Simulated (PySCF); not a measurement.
Intended: H2O4P, charge -1, singlet, geometry from GFN2-xTB (a state made from the parent by changing its charge), PySCF with PBE0/6-31G, IEF-PCM(water).

Input for PySCF:
```python
from pyscf import gto, scf, dft, solvent

mol = gto.M(
    atom='''
O    -0.74627123   -0.85700620   -1.09193195
P    -0.17183697   -0.04472792    0.01030362
O    -0.94107958    0.41780104    1.19310824
O     0.56483142    1.30367426   -0.64755758
O     1.19556244   -0.84545653    0.54200151
H     0.58890688    1.86727223    0.12063863
H     1.40430333   -1.34845410   -0.24015474
''',
    basis='6-31g',
    charge=-1,
    verbose=3,
)

mf = dft.RKS(mol)
mf.xc = 'pbe0'
mf = mf.PCM()
mf.with_solvent.method = 'IEF-PCM'
mf.with_solvent.eps = 'water'
mf.kernel()
```

The log (banner, timings and long lists left out):

```
WARN: PCM is an experimental feature. It is still in testing.
Features and APIs may be changed in the future.

Traceback (most recent call last):
  File "input.py", line 23, in <module>
  File "<string>", line 2, in kernel
  File "site-packages/pyscf/scf/hf.py", line 2099, in scf
  File "site-packages/pyscf/scf/hf.py", line 132, in kernel
  File "site-packages/pyscf/solvent/_attach_solvent.py", line 88, in get_veff
  File "site-packages/pyscf/solvent/ddcosmo.py", line 764, in kernel
  File "site-packages/pyscf/solvent/pcm.py", line 470, in _get_vind
  File "site-packages/pyscf/solvent/pcm.py", line 433, in build
TypeError: unsupported operand type(s) for -: 'str' and 'float'
```

Problem. Diagnose this run.

Solution. Eps was given the solvent's name. The run stops with an error: `TypeError: unsupported operand type(s) for -: 'str' and 'float'`. Mend: 78.3553.
```diff
 mf.with_solvent.method = 'IEF-PCM'
-mf.with_solvent.eps = 'water'
+mf.with_solvent.eps = 78.3553
 mf.kernel()
```
The mended run converges to -642.97383 Eh.
